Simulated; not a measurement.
Species: C₂H₄OS, SMILES `CC(=O)S` (charge 0, multiplicity 1).

Give a relaxed geometry from B3LYP-D3(BJ)/def2-TZVP run with an electronic-structure code.

Several could match; the one computed here: the end point of this relaxation (other conformers can exist; outside a Z-matrix the atoms follow the SMILES, hydrogens last).
Bonded distances (Å): C1–C2 1.508, C1–H5 1.091, C1–H6 1.087, C1–H7 1.091, C2–O3 1.199, C2–S4 1.808, S4–H8 1.343. Bond angles (°): C2–C1–H5 110.1, C2–C1–H6 109.1, C2–C1–H7 110.1, H5–C1–H6 109.9, H5–C1–H7 107.7, H6–C1–H7 109.9, C1–C2–O3 124.6, C1–C2–S4 112.7, O3–C2–S4 122.7, C2–S4–H8 94.2.
